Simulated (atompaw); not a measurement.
Building the PAW (atompaw) potential for Si (LDA (PW92), scalar-relativistic).

atompaw 4.2.0.5 was run on this input:

```
Si 14
LDA-PW scalarrelativistic loggrid 1500 logderivrange -3 5 201
3 3 0 0 0 0
3 0 1
3 1 3
0 0 0
c
c
v
c
v
1
2.35 1.80 1.65 2.25
y
2.8
n
y
-0.05
n
custom rrkj gramschmidtortho sinc
2 0 vpsmatchnc
2.35
1.65
2.35
2.35
PWSCFOUT
UPFDX 0.0125d0 UPFXMIN -7.d0 UPFZMESH 14.d0
END
```

Command:

```bash
atompaw < Si.input > Si.log
```

Resulting log (summary file):

```
Completed calculations for Si (AE)

 Exchange-correlation type: LDA, Perdew-Wang correlation

 Radial integration grid is logarithmic
 r0 =   5.6515946E-04 h =   7.9122324E-03   n =      1500 rmax =   8.0000000E+01

 Scalar relativistic calculation

 AEatom converged in  30 iterations
   nz     =  14.00
   delta  =       1.296174759561E-17

 All Electron Orbital energies:
  n  l      occupancy      energy
  1  0      2.0000000E+00 -1.3083533E+02
  2  0      2.0000000E+00 -1.0315623E+01
  3  0      1.0000000E+00 -8.5507436E-01
  2  1      6.0000000E+00 -7.1441788E+00
  3  1      3.0000000E+00 -3.4835576E-01

 Total energy
   Total                    :     -577.14283874104387

 ---
 Completed calculations for Si (SC)

 Exchange-correlation type: LDA, Perdew-Wang correlation

 Radial integration grid is logarithmic
 r0 =   5.6515946E-04 h =   7.9122324E-03   n =      1500 rmax =   8.0000000E+01

 Scalar relativistic calculation

 SCatom converged in   1 iterations
   nz     =  14.00
   delta  =       1.725140196549E-18

 Valence Electron Orbital energies:
  n  l      occupancy      energy
   3  0      1.0000000E+00 -8.5507436E-01
   3  1      3.0000000E+00 -3.4835576E-01

 Total energy
   Total                    :     -577.14283874100602
   Valence                  :      -43.71799470674323

 PAW parameters:
       lmax =            1
         rc =    2.3651734662534314
        irc =         1055
   rc_shape =    1.8071693109227713
    rc_vloc =    1.6564863621033166
    rc_core =    2.2554879937878347
   Vloc: VPS match (norm-conservation) with l= 2;e=   0.0000E+00
   Projector type: RRKJ pseudization + Gram-Schmidt ortho.
   Sinc^2 compensation charge shape zeroed at   1.8072E+00

 Number of basis functions     4
 No.   n  nodes  l      Energy         Cp coeff         Occ
  1    3    2    0   -0.8550744E+00  0.1000000E+01  0.1000000E+01
  2  999    3    0    0.2800000E+01  0.7466944E-01  0.0000000E+00
  3    3    1    1   -0.3483558E+00  0.1000000E+01  0.3000000E+01
  4  999    2    1   -0.5000000E-01  0.1561519E-02  0.0000000E+00

 Eigenvalues of overlap operator (in the basis of projectors):
    1        1.58731415E-01
    2        2.57939129E-01
    3        2.05379323E+00
    4        8.22017162E+00

 Orbital leakage outside PAW augmentation regions
   orb  is_core?  %out_of_sphere
   1 0    T           0.00
   2 0    T           0.00
   3 0    F          33.45
   2 1    T           0.01
   3 1    F          55.40

 Summary of PAW energies
   Total valence energy     :    -43.71798240505979
   Smooth energy            :      6.52731151837749
   One center               :    -50.24529392343727
   Smooth kinetic           :      3.40117265504321
   Vloc energy              :     -1.64848879203251
   Smooth exch-corr         :     -2.23918492744937
   One-center xc            :    -36.85901644007028

  Detected negative values for pseudo core + nhat
    which may cause trouble
  Please try reducing rc_core and or adjusting compensation charge shape
```

The run took about 1.3 s on one core of a shared server CPU.
